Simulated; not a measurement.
One composition, many first guesses: Hf(OH)4. Multiplicity 3 throughout.

Atoms are numbered as in this geometry, which each start damages in one way:

```xyz
9

Hf     0.0315    -0.2137    -0.0353
O      1.5454    -0.4388    -1.1087
H      2.1480     0.3134    -1.1320
O      0.4427     0.0122     1.7732
H      0.3487     0.9375     2.0292
O     -0.6172     1.4451    -0.6073
H     -1.0808     1.3845    -1.4536
O     -1.3101    -1.5126    -0.1567
H     -1.5084    -1.9275     0.6912
```
Charge 0, spin multiplicity 3.

Calculation: PBE0/def2-TZVP with def2 ECPs, unrestricted as run.

```csv
,start,first stationary point,final structure,point group,ΔE (kcal/mol)
A,all coordinates scaled by 0.88,minimum,"lost Hf–H, Hf–H, Hf–H, Hf–H (bonds: 4 Hf–O, 4 H–O); against D: sorted bond angles differing by up to 10°; H–O–Hf–O torsions 67/71/145° against 16/70/136°",C2,1.5
B,"every atom displaced at random, sigma 0.10 A",minimum,"lost Hf–H, Hf–H, Hf–H, Hf–H (bonds: 4 Hf–O, 4 H–O)",C2,0.0
C,all coordinates scaled by 1.25,minimum,"lost Hf–H, Hf–H, Hf–H, Hf–H (bonds: 4 Hf–O, 4 H–O); against D: sorted bond angles differing by up to 10°; H–O–Hf–O torsions 67/71/145° against 16/70/136°",C2,1.5
D,"every atom displaced at random, sigma 0.30 A",minimum,"lost Hf–H, Hf–H, Hf–H, Hf–H (bonds: 4 Hf–O, 4 H–O)",C2,0.0
```

ΔE is the electronic energy of the final structure above the lowest one found. Bonds are judged by distance (1.2 times the sum of covalent radii, 1.32 for bridging hydrogen, 1.5 where pieces are held stiffly; atoms across a flat four-ring of two O, N, S or halogen bridges, and doubly bridged s-block atoms, are not joined). The "lost" Hf–H entries were never chemical bonds: in the undamaged force-field geometry above, the hydroxyl hydrogens lie close enough to Hf to pass this distance test, and in the final structures they do not. A few starts can't show that the lowest structure is among them.
Spin–orbit coupling is left out, which matters for heavy atoms. The multiplicity was held at 3; other spin states were not computed. Hf(OH)4 is a d0 Hf(IV) compound with a closed-shell singlet ground state, so these structures belong to an excited triplet.
